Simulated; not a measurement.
Reactions of `[F][GaH][SeH]`.

Isolated molecules relaxed with PBE0-D4/def2-TZVP; ΔE leaves out vibrations. CCSD(T)/CBS is the MP2 limit (def2-TZVPP, def2-QZVPP) plus CCSD(T) − MP2 in def2-TZVPP, frozen cores. This one scheme is used for every species. DFT in def2-TZVPP. def2 core potentials past Kr. For Ga, In, Se, Sn outer-core shells are correlated without core-valence functions, which leaves a few kJ/mol of doubt a bond. Scalar relativity is left out up to krypton. Each species was taken in one conformer, which may not be the lowest.

```tsv
reaction	CCSD(T)/CBS(def2) (kJ/mol)
`[F][GaH][SeH]` + `[F][SnH]([Cl])[Cl]` → `[Cl][SnH]([Cl])[SeH]` + `[F][GaH][F]`	-9
`[F][GaH][SeH]` + `CCc1ccccc1` → `C[Se][GaH][F]` + `Cc1ccccc1`	6
`[F][GaH][SeH]` + `[F][SnH]([F])[F]` → `[F][GaH2]` + `[F][Sn]([F])([F])[SeH]`	32
`[F][GaH][SeH]` + `[Cl][SnH2][Cl]` → `[Cl][SnH]([Cl])[SeH]` + `[F][GaH2]`	27
`[F][GaH][SeH]` + `BN` → `B[NH][GaH][F]` + H₂Se	?
`[F][GaH][SeH]` + H₂O → `[OH][GaH][F]` + H₂Se	?
`[F][GaH][SeH]` + `O[SiH3]` → `[F][GaH][O][SiH3]` + H₂Se	28
`[F][GaH][SeH]` + `NB(O)CO` → `NB([SeH])CO` + `[OH][GaH][F]`	92
`[F][GaH][SeH]` + `[F][InH][F]` → `[F][In]([F])[SeH]` + `[F][GaH2]`	9
`[F][GaH][SeH]` + `CC[SiH3]` → `[F][GaH][SiH3]` + `CC[SeH]`	?
```

Q: Fill in the missing values. (Best estimate.)

A: The calculation gave: `[F][GaH][SeH]` + `BN` → `B[NH][GaH][F]` + H₂Se: +66.3 kJ/mol; `[F][GaH][SeH]` + H₂O → `[OH][GaH][F]` + H₂Se: +50.1 kJ/mol; `[F][GaH][SeH]` + `CC[SiH3]` → `[F][GaH][SiH3]` + `CC[SeH]`: +122.4 kJ/mol.

Largest T1 diagnostic: 0.017, for `[F][InH][F]`.

Wall-clock times of runs on species here (3 to 18 atoms): PBE0-D4/def2-TZVPP single point (25 runs), 0.2 to 7.5 s each on 2 to 4 threads, plus one NVIDIA H100 GPU for 2 of the runs; PBE0-D4/def2-TZVP vibrational analysis (23 runs), 0.8 s to 3.3 min each on 2 to 4 threads, plus one NVIDIA H100 GPU for 2 of the runs. They ran on various AMD EPYC and Arm Neoverse processors (where recorded). Some hosts and some GPUs were shared with other jobs. The program was a development build.
